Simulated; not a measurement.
The numbers below are computed, except where a source is named.
Species: V4+. Configuration: [Ar] 3d1 (the NIST ground configuration). Code: a radial shooting solver on a logarithmic mesh with Libxc functionals. Model: scalar-relativistic Kohn-Sham, r2SCAN, spin-polarised, spherical densities, finite nucleus; open shells are filled with parallel spins first; meta-GGA in the generalised Kohn-Sham scheme; Fermi nuclear charge, rms radius 3.6002 fm.

Unscreened Slater integrals over Kohn-Sham orbitals (hartree). They are taken over the spin-up orbitals.

| integral | value |
|---|---|
| F0(3d,3d) | 0.84896 |
| F2(3d,3d) | 0.40985 |
| F4(3d,3d) | 0.25865 |
| F0(3d,3p) | 0.88529 |
| F2(3d,3p) | 0.43205 |
| G1(3d,3p) | 0.53386 |
| G3(3d,3p) | 0.32849 |
| F0(3d,3s) | 0.90513 |
| G2(3d,3s) | 0.41189 |
| F0(3d,2p) | 1.1500 |
| F2(3d,2p) | 0.22080 |
| G1(3d,2p) | 0.16053 |
| G3(3d,2p) | 0.090926 |
| F0(3p,3p) | 0.93127 |
| F2(3p,3p) | 0.47175 |
| F0(3p,3s) | 0.95249 |
| G1(3p,3s) | 0.63608 |
| F0(3p,2p) | 1.2581 |
| F2(3p,2p) | 0.25030 |
| G0(3p,2p) | 0.098711 |
| G2(3p,2p) | 0.10258 |
| F0(3s,3s) | 0.97576 |
| F0(3s,2p) | 1.2927 |
| G1(3s,2p) | 0.10678 |
| F0(2p,2p) | 3.3380 |
| F2(2p,2p) | 1.5677 |

Derived for the open shells (J is the average intra-shell exchange parameter used in DFT+U). 3d: Racah B = F2/49 - 5 F4/441 = 0.005432 hartree, C = 35 F4/441 = 0.02053 hartree, C/B = 3.78, F4/F2 = 0.631, J = (F2 + F4)/14 = 0.04775 hartree.

Run time: the run behind this took 0.07 s (wall time) on one thread (processor not recorded).
